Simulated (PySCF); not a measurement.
Isomers of C3H10OSn, mass 181.975 u with the commonest isotopes. Method: PBE0-D3(BJ)/def2-SVP geometry optimisation, gas phase, def2 core potentials past Kr (PySCF 2.14.0). One conformer each, none proved a minimum here; rigid rotors. Atoms past krypton carry def2 core potentials.

Problem. Order these by dipole moment, largest first.
A. SnH3(OiPr), `CC(C)[O][SnH3]`
B. Sn(OH)Me3 (`[CH3][Sn]([CH3])([CH3])[OH]`)
C. `[H][Sn]([H])([CH3])[O]CC` (SnH2Me(OEt))
D. SnHMe2(OMe), `[H][Sn]([CH3])([CH3])[O]C`

Solution. B (2.12 D), D (1.94 D), C (1.56 D), A (1.43 D).

Problem. Order these by rotational constant C, smallest first.
A. SnH3(OiPr), `C(C)(C)[O][SnH3]`
B. `[CH3][Sn]([CH3])([CH3])[OH]` (Sn(OH)Me3)
C. SnH2Me(OEt) (`CC[O][SnH2][CH3]`)
D. SnHMe2(OMe) (`[H][Sn]([CH3])([CH3])[O]C`)

Solution. A (1053 MHz), C (1080 MHz), D (1604 MHz), B (2379 MHz).

Problem. Order these by radius of gyration √(Σ m r²/M), smallest first.
A. SnH3(OiPr), `[H][Sn]([H])([H])[O]C(C)C`
B. `[O](C)[SnH]([CH3])[CH3]` (SnHMe2(OMe))
C. SnH2Me(OEt), `C([O][SnH2][CH3])C`
D. Sn(OH)Me3, `[OH][Sn]([CH3])([CH3])[CH3]`

Solution. D (1.293 Å), B (1.373 Å), C (1.618 Å), A (1.644 Å).

| SMILES | point group | Ia (u·Å²) | Ib (u·Å²) | Ic (u·Å²) | κ | μa (D) | μb (D) | μc (D) |
| --- | --- | --- | --- | --- | --- | --- | --- | --- |
| [H][Sn]([CH3])([CH3])[O]C | C1 | 134.28 | 237.09 | 315.04 | -0.51 | 1.41 | 1.31 | 0.24 |
| [H][Sn]([H])([H])[O]C(C)C | C1 | 70.49 | 433.94 | 479.74 | -0.96 | 0.79 | 0.95 | 0.72 |
| [CH3][Sn]([CH3])([CH3])[OH] | near Cs | 196.84 | 198.75 | 212.44 | 0.74 | 1.64 | 0.01 | 1.33 |
| [H][Sn]([H])([CH3])[O]CC | near Cs | 69.83 | 415.69 | 467.75 | -0.96 | 1.47 | 0.51 | 0.07 |

Cost: 4 timed runs behind this (PBE0-D3(BJ)/def2-SVP geometry optimisation; inputs of 15 atoms) needed 57 s to 4.1 min of wall time each, on one thread of various AMD EPYC, Arm Neoverse and Intel Xeon processors. The hosts were shared, so the times are rough.
